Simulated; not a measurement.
Born–Oppenheimer molecular dynamics of Cl$_{2}$H$_{2}$MgO$_{2}$ (7 atoms, charge 0, multiplicity 1). It starts from a rough guess of a transition structure, not a stationary point.

Method: UKS PBE-D4/STO-3G.

* ensemble: NVE (velocity Verlet)
* time step: 0.5 fs
* steps asked: 150
* starting velocities drawn for: 1000 K
* seed: 653298

Frames 0.5 fs apart, positions in Å, forces in eV/Å.

Velocities at 0 fs (Å/ps):

```
Mg -5.66 -1.83 0.39
Cl -5.05 -3.14 1.66
Cl 5.14 -1.34 1.95
H 29.62 2.98 1.22
O -3.19 5.24 -14.46
O 9.52 4.59 4.61
H 3.04 42.13 18.72
```

```xyz
7
Properties=species:S:1:pos:R:3:forces:R:3 time_fs=0 energy_less_start_eV=0.000 T=1000
Mg -1.150 -0.046 -0.417 3.29 -0.81 1.71
Cl 0.189 -1.718 1.445 -0.68 1.73 -1.87
Cl -2.818 -0.695 -1.551 0.20 0.32 0.13
H 1.125 -0.722 0.347 -0.14 1.38 -0.76
O 1.254 0.218 -0.498 -0.07 -4.01 -0.23
O 0.397 1.209 0.073 -4.23 -0.76 -1.33
H 1.003 1.754 0.601 1.63 2.14 2.35
7
Properties=species:S:1:pos:R:3:forces:R:3 time_fs=0.5 energy_less_start_eV=-0.036 T=1053
Mg -1.153 -0.047 -0.416 3.40 -0.78 1.77
Cl 0.186 -1.720 1.446 -0.64 1.78 -1.91
Cl -2.815 -0.696 -1.550 0.13 0.30 0.08
H 1.140 -0.719 0.346 -0.23 1.36 -0.78
O 1.252 0.221 -0.505 -0.08 -3.91 -0.08
O 0.402 1.212 0.075 -3.69 -0.28 -0.85
H 1.006 1.777 0.614 1.10 1.53 1.77
7
Properties=species:S:1:pos:R:3:forces:R:3 time_fs=1 energy_less_start_eV=-0.072 T=1107
Mg -1.155 -0.048 -0.416 3.49 -0.77 1.83
Cl 0.183 -1.721 1.446 -0.59 1.84 -1.96
Cl -2.813 -0.696 -1.549 0.07 0.27 0.04
H 1.154 -0.713 0.344 -0.32 1.32 -0.79
O 1.251 0.222 -0.512 -0.10 -3.75 0.09
O 0.406 1.214 0.077 -2.99 0.33 -0.27
H 1.013 1.804 0.630 0.44 0.75 1.06
7
Properties=species:S:1:pos:R:3:forces:R:3 time_fs=1.5 energy_less_start_eV=-0.088 T=1130
Mg -1.157 -0.049 -0.415 3.56 -0.77 1.89
Cl 0.181 -1.722 1.447 -0.56 1.90 -2.01
Cl -2.810 -0.697 -1.548 0.01 0.25 0.00
H 1.167 -0.703 0.340 -0.39 1.24 -0.78
O 1.249 0.223 -0.520 -0.14 -3.53 0.26
O 0.409 1.216 0.079 -2.31 0.93 0.29
H 1.020 1.834 0.649 -0.17 -0.03 0.36
7
Properties=species:S:1:pos:R:3:forces:R:3 time_fs=2 energy_less_start_eV=-0.077 T=1115
Mg -1.159 -0.050 -0.414 3.61 -0.77 1.96
Cl 0.178 -1.723 1.447 -0.53 1.96 -2.07
Cl -2.807 -0.698 -1.547 -0.05 0.24 -0.05
H 1.179 -0.691 0.334 -0.45 1.14 -0.75
O 1.248 0.224 -0.527 -0.19 -3.26 0.42
O 0.412 1.218 0.081 -1.74 1.42 0.73
H 1.026 1.863 0.669 -0.65 -0.72 -0.25
7
Properties=species:S:1:pos:R:3:forces:R:3 time_fs=2.5 energy_less_start_eV=-0.047 T=1070
Mg -1.160 -0.051 -0.413 3.65 -0.79 2.02
Cl 0.175 -1.724 1.447 -0.51 2.03 -2.12
Cl -2.805 -0.698 -1.546 -0.10 0.22 -0.08
H 1.191 -0.675 0.327 -0.50 1.01 -0.70
O 1.246 0.224 -0.534 -0.24 -2.96 0.58
O 0.415 1.221 0.083 -1.32 1.77 1.03
H 1.032 1.890 0.688 -0.98 -1.28 -0.73
7
Properties=species:S:1:pos:R:3:forces:R:3 time_fs=3 energy_less_start_eV=-0.010 T=1014
Mg -1.161 -0.053 -0.412 3.68 -0.80 2.08
Cl 0.173 -1.725 1.447 -0.50 2.09 -2.17
Cl -2.802 -0.699 -1.545 -0.15 0.21 -0.12
H 1.201 -0.658 0.317 -0.54 0.85 -0.64
O 1.244 0.224 -0.541 -0.29 -2.62 0.72
O 0.418 1.224 0.086 -1.03 1.98 1.21
H 1.035 1.914 0.705 -1.18 -1.70 -1.09
7
Properties=species:S:1:pos:R:3:forces:R:3 time_fs=3.5 energy_less_start_eV=0.023 T=964
Mg -1.161 -0.054 -0.411 3.70 -0.83 2.15
Cl 0.170 -1.726 1.447 -0.50 2.15 -2.21
Cl -2.800 -0.699 -1.544 -0.19 0.19 -0.15
H 1.210 -0.638 0.306 -0.55 0.66 -0.54
O 1.242 0.223 -0.548 -0.35 -2.25 0.82
O 0.420 1.227 0.088 -0.86 2.07 1.28
H 1.035 1.934 0.720 -1.25 -2.00 -1.34
7
Properties=species:S:1:pos:R:3:forces:R:3 time_fs=4 energy_less_start_eV=0.045 T=930
Mg -1.162 -0.056 -0.409 3.72 -0.85 2.20
Cl 0.167 -1.726 1.447 -0.51 2.21 -2.25
Cl -2.797 -0.700 -1.543 -0.22 0.19 -0.18
H 1.217 -0.617 0.294 -0.56 0.44 -0.42
O 1.241 0.222 -0.555 -0.40 -1.85 0.89
O 0.422 1.230 0.091 -0.80 2.07 1.26
H 1.032 1.950 0.732 -1.24 -2.20 -1.49
7
Properties=species:S:1:pos:R:3:forces:R:3 time_fs=4.5 energy_less_start_eV=0.051 T=920
Mg -1.161 -0.057 -0.407 3.74 -0.88 2.26
Cl 0.164 -1.727 1.447 -0.53 2.25 -2.29
Cl -2.795 -0.700 -1.542 -0.25 0.18 -0.21
H 1.223 -0.594 0.281 -0.54 0.19 -0.26
O 1.239 0.221 -0.562 -0.45 -1.42 0.89
O 0.425 1.234 0.094 -0.82 1.97 1.17
H 1.026 1.960 0.740 -1.15 -2.30 -1.57
7
Properties=species:S:1:pos:R:3:forces:R:3 time_fs=5 energy_less_start_eV=0.043 T=933
Mg -1.161 -0.059 -0.405 3.75 -0.90 2.31
Cl 0.161 -1.727 1.446 -0.56 2.30 -2.31
Cl -2.792 -0.701 -1.541 -0.27 0.17 -0.23
H 1.228 -0.571 0.267 -0.51 -0.11 -0.04
O 1.237 0.219 -0.568 -0.50 -0.95 0.84
O 0.427 1.238 0.097 -0.92 1.80 1.01
H 1.017 1.964 0.744 -0.99 -2.30 -1.57
7
Properties=species:S:1:pos:R:3:forces:R:3 time_fs=5.5 energy_less_start_eV=0.023 T=962
Mg -1.160 -0.061 -0.403 3.77 -0.93 2.35
Cl 0.158 -1.727 1.446 -0.60 2.33 -2.33
Cl -2.790 -0.701 -1.540 -0.29 0.17 -0.25
H 1.232 -0.549 0.253 -0.47 -0.44 0.22
O 1.235 0.218 -0.575 -0.56 -0.46 0.73
O 0.429 1.243 0.100 -1.10 1.52 0.76
H 1.006 1.963 0.745 -0.75 -2.20 -1.47
```

Of the whole run (75 fs, mean temperature of the second half 2540 K): The conserved energy stayed within 0.69 meV per atom of its start (net change -0.34 meV per atom), so the integration is sound. The kinetic energy rose, since the run started high on the potential surface and went downhill. A run of 0.075 ps of so small a system gives no equilibrium averages. The orbitals were unrestricted but ended closed-shell. Limits of this set-up: minimal basis.

The run took 3.4 min on 1 thread of Intel(R) Xeon(R) 6975P-C (Granite Rapids), with other jobs on the host, peak memory 0.14 GiB.
